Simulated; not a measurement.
CH₄ClFOSi, SMILES CO[SiH](F)Cl.

Coordinates come from a B3LYP-D3(BJ)/def2-SVP optimisation. This is a generated structure with no PubChem entry under its InChIKey; it may be hypothetical. Other conformers were not sampled.

Two levels are set side by side: PBE/def2-SVPD and CAM-B3LYP/def2-SVPD. Energy differences of separate SCF runs at the same geometry; the states with an electron removed or added have multiplicity 2 and 2. Differences are taken from unrounded values.

```
quantity                           CAM-B3LYP
---------------------------------  ---------
vertical ionisation energy (eV)        11.51
vertical singlet–triplet gap (eV)       8.14
```

Q: What does PBE give, and how far is it from CAM-B3LYP? (The exact figures need the calculation; the answer reports its results.)

A: 
| quantity | PBE | PBE minus CAM-B3LYP |
|---|---|---|
| vertical ionisation energy (eV) | 10.74 | -0.77 |
| vertical singlet–triplet gap (eV) | 7.22 | -0.92 |
